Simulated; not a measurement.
The numbers below are computed, except where a source is named.
The rutherfordium ion Rf0.2+, configuration [Ne] 3s2 3p(1/2: 2, 3/2: 3.8) 3d10 4s2 4p6 4d10 4f14 5s2 5p6 5d10 5f14 6s2 6p6 6d2 7s2 (fractional occupations, a model configuration). Code: a radial shooting solver on a logarithmic mesh with Libxc functionals. Model: Dirac Kohn-Sham, PBE, spin-unpolarised, spherical densities, finite nucleus; open shells fill j = l - 1/2 first; Fermi nuclear charge, rms radius 5.95 fm (estimated from 0.836 A^(1/3) + 0.57 fm).

Normalised radial functions P(r) = r R(r) (large component), r in bohr:

r            5f5/2    5f7/2    6d5/2
0.0009117   0.0000   0.0000   0.0000
0.001256    0.0000   0.0000   0.0000
0.001715    0.0000   0.0000   0.0000
0.002362    0.0000   0.0000   0.0001
0.003253    0.0000   0.0000   0.0002
0.004444    0.0000   0.0000   0.0004
0.00612     0.0001   0.0000   0.0010
0.008428    0.0002   0.0001   0.0023
0.01151     0.0006   0.0005   0.0052
0.01586     0.0019   0.0014   0.0114
0.02166     0.0053   0.0043   0.0231
0.02983     0.0147   0.0124   0.0442
0.04108     0.0386   0.0338   0.0760
0.05612     0.0913   0.0821   0.1102
0.07729     0.1976   0.1820   0.1245
0.1064      0.3678   0.3459   0.0792
0.1454      0.5511   0.5287  -0.0362
0.2002      0.6140   0.6040  -0.1561
0.2736      0.3725   0.3878  -0.1366
0.3767     -0.2148  -0.1743   0.0663
0.5188     -0.8569  -0.8121   0.2521
0.7088     -1.1394  -1.1157   0.1710
0.9761     -0.9813  -0.9867  -0.1536
1.333      -0.6267  -0.6491  -0.4688
1.836      -0.3031  -0.3268  -0.6180
2.529      -0.1118  -0.1275  -0.5855
3.455      -0.0313  -0.0386  -0.4509
4.758      -0.0056  -0.0077  -0.2764
6.552      -0.0005  -0.0009  -0.1312
8.951      0.0000  -0.0001  -0.0451

5f5/2: eigenvalue -21.140 eV, 1 radial node at r = 0.340 bohr, <r> = 0.920 bohr, 90 % of the charge inside 1.44 bohr. 5f7/2: eigenvalue -18.092 eV, 1 radial node at r = 0.346 bohr, <r> = 0.950 bohr, 90 % of the charge inside 1.49 bohr. 6d5/2 (empty): eigenvalue -3.016 eV, 3 radial nodes at r = 0.134, 0.345, 0.852 bohr, <r> = 2.86 bohr, 90 % of the charge inside 4.65 bohr.

Time and hardware: the calculation behind this took 0.29 s (wall time) on one thread (processor not recorded).
